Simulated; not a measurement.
Values are calculated unless marked as measured or tabulated.
Neutral thorium inside a hard spherical wall (all orbitals vanish at R), configuration held at [Rn] 6d2 7s2 and not refilled when levels cross. Level of theory: scalar-relativistic Kohn-Sham, LDA (Slater exchange, VWN5 correlation), spin-polarised, spherical densities, finite nucleus; open shells are filled with parallel spins first (spin-orbit coupling, left out, can overturn this in heavy ions); Fermi nuclear charge, rms radius 5.7848 fm (a radial shooting solver on a logarithmic mesh with Libxc functionals). Eigenvalues in eV for spin up, with the zero of energy where the potential of the charges vanishes at infinity; a dash marks a level that is unbound or too diffuse for the functional's potential to be trusted. A positive occupied level is held by the wall or, in an anion where self-interaction has pushed it up, behind a barrier. The pressure on the wall is -dE/dV.

R (bohr)  E (hartree)  kinetic (hartree)    e(6s)    e(6p)   e(7s)   e(6d)  e(7p, empty)  e(7d, empty)  pressure (GPa)
free      -26420.2164          30752.018  -46.201  -23.708  -4.819  -3.529        -1.457             -               0
12        -26420.2161          30752.021  -46.178  -23.686  -4.801  -3.509        -1.380         1.733         0.00469
10        -26420.2141          30752.041  -46.066  -23.577  -4.714  -3.415        -1.149         2.838          0.0566
8         -26420.1978          30752.160  -45.529  -23.064  -4.254  -2.963        -0.211         5.616           0.702
7         -26420.1642          30752.361  -44.804  -22.381  -3.539  -2.333         1.083         8.610            2.58
5         -26419.7789          30754.151  -40.811  -18.723   2.161   1.716        10.278        25.004            46.1
2         -26380.4641          30889.933   44.379   84.773  256.96  144.32        311.84        381.46           50200

Time and hardware: 7 timed runs behind this took 0.37 to 0.41 s of wall time each (median 0.38 s), on one thread of Arm Neoverse N1. The hosts were shared with other jobs.
